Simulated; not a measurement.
Reaction (hydrogenolysis of the Se–B bond): `C[Se]B(C)F` + H₂ → `C[SeH]` + `CBF`

Computed with an electronic-structure code on PBE0-D4/def2-TZVP structures; ΔE is electronic, products minus reactants. CCSD(T)/CBS adds triple-zeta CCSD(T) − MP2 to the extrapolated MP2 energy (def2 sets, frozen cores). This one scheme is used for every species. DFT in def2-TZVPP. For Se outer-core shells are correlated without core-valence functions, which leaves a few kJ/mol of doubt a bond. Scalar relativity is left out up to krypton. Each species was taken in one conformer, which may not be the lowest.

```
           level  ΔE (kJ/mol)
       revPBE-D4         63.8
      r2SCAN0-D4         53.7
        BHLYP-D4         42.8
          revPBE         45.6
         r2SCAN0         51.0
       CAM-B3LYP         35.1
CCSD(T)/def2-SVP         43.7
   MP2/CBS(def2)         62.3
```

(1) What does CCSD(T)/CBS give? (An estimate is asked.)

Largest T1 diagnostic among the species: 0.012.

Answers

(1) The calculation gave: +53.4 kJ/mol. The listed levels differ from it by 10.4, 0.3, -10.6, -7.8, -2.4, -18.3, -9.7, 8.9 kJ/mol.

From BLYP to BHLYP (50 % exact exchange), in def2-TZVPP and without D4, ΔE moves by −5.9 kJ/mol. Leaving LDA and LC-ωPBE aside and taking each functional with its dispersion term where it has one, the values, not all of them listed here, spread over 21.0 kJ/mol, from CAM-B3LYP-D4 to revPBE-D4. LDA lies +10.3 kJ/mol from PBE without D4.

CCSD(T)/CBS has its own doubt, a few kJ/mol and more with outer-core shells, so smaller differences from it don't rank the levels.

Wall-clock times of runs on species here (2 to 11 atoms): revPBE-D4/def2-TZVPP single point (4 runs), 0.1 to 4.1 s each; CAM-B3LYP-D4/def2-TZVPP single point (4 runs), 0.1 to 7 s each; PBE-D4/def2-TZVPP single point (4 runs), 0.1 to 4.6 s each; PBE0-D4/def2-TZVP vibrational analysis (4 runs), 0.15 s to 5.4 min each. They ran on 2 to 4 threads of AMD EPYC 7R13 (where recorded). Some hosts were shared, so the times are rough. The program was a development build.
